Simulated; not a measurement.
The francium ion Fr2+ inside a hard spherical wall (all orbitals vanish at R), configuration held at [Hg] 6p5 and not refilled when levels cross. Method: scalar-relativistic Kohn-Sham, PBE, spin-polarised, spherical densities, finite nucleus; open shells are filled with parallel spins first (spin-orbit coupling, left out, can overturn this in heavy ions); Fermi nuclear charge, rms radius 5.6951 fm; computed with a radial shooting solver on a logarithmic mesh with Libxc functionals. Eigenvalues in eV for spin up, with the zero of energy where the potential of the charges vanishes at infinity; a dash marks a level that is unbound or too diffuse for the functional's potential to be trusted. A positive occupied level is held by the wall or, in an anion where self-interaction has pushed it up, behind a barrier. The pressure on the wall is -dE/dV.

| R (bohr) | E (hartree) | kinetic (hartree) | e(5p) | e(5d) | e(6s) | e(6p) | e(7s, empty) | e(6d, empty) | pressure (GPa) |
|---|---|---|---|---|---|---|---|---|---|
| free | -24247.4488 | 27891.370 | -159.76 | -73.786 | -44.126 | -27.160 | -12.265 | -11.410 | 0 |
| 20 | -24247.4488 | 27891.370 | -159.76 | -73.786 | -44.126 | -27.160 | -12.265 | -11.410 | < 0.0001 |
| 12 | -24247.4488 | 27891.370 | -159.76 | -73.786 | -44.126 | -27.160 | -12.264 | -11.410 | < 0.0001 |
| 10 | -24247.4488 | 27891.370 | -159.76 | -73.786 | -44.126 | -27.160 | -12.256 | -11.407 | < 0.0001 |
| 8 | -24247.4488 | 27891.371 | -159.76 | -73.784 | -44.125 | -27.158 | -12.133 | -11.363 | 0.00203 |
| 6 | -24247.4462 | 27891.403 | -159.67 | -73.697 | -44.053 | -27.085 | -10.739 | -10.804 | 0.388 |
| 5 | -24247.4244 | 27891.613 | -159.19 | -73.235 | -43.683 | -26.673 | -7.359 | -9.338 | 4.96 |
| 3.5 | -24246.8591 | 27895.213 | -153.84 | -68.153 | -39.353 | -20.966 | 17.846 | 2.547 | 236 |
| 2.5 | -24242.2866 | 27916.748 | -135.98 | -51.504 | -18.900 | 7.440 | 105.55 | 47.638 | 4440 |
| 2 | -24230.0028 | 27966.944 | -109.89 | -25.484 | 25.696 | 65.824 | 248.46 | 126.02 | 26500 |
| 1.5 | -24176.1877 | 28156.424 | -40.755 | 53.636 | 192.63 | 265.24 | 655.83 | 358.70 | 227000 |

Cost: 11 timed runs behind this took 0.29 to 0.33 s of wall time each (median 0.31 s), on one thread (processor not recorded).
